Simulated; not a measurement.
Calculated with a radial shooting solver on a logarithmic mesh with Libxc functionals: scalar-relativistic Kohn-Sham, r2SCAN, spin-polarised, spherical densities, finite nucleus; open shells are filled with parallel spins first (spin-orbit coupling, left out, can overturn this in heavy ions); meta-GGA in the generalised Kohn-Sham scheme; Fermi nuclear charge, rms radius of each element as measured or else 0.836 A^(1/3) + 0.57 fm. Each species is in its NIST ground configuration. Rank Li, Cs, K, Fr, Rb by radius at which the density is 0.001 e/bohr^3 (bohr), largest first.

Answer. Fr 4.92, Cs 4.74, Rb 4.57, K 4.46, Li 4.18.

Timing: 10 timed runs behind this took 0.07 to 0.38 s of wall time each (median 0.27 s), on one thread (processor not recorded).
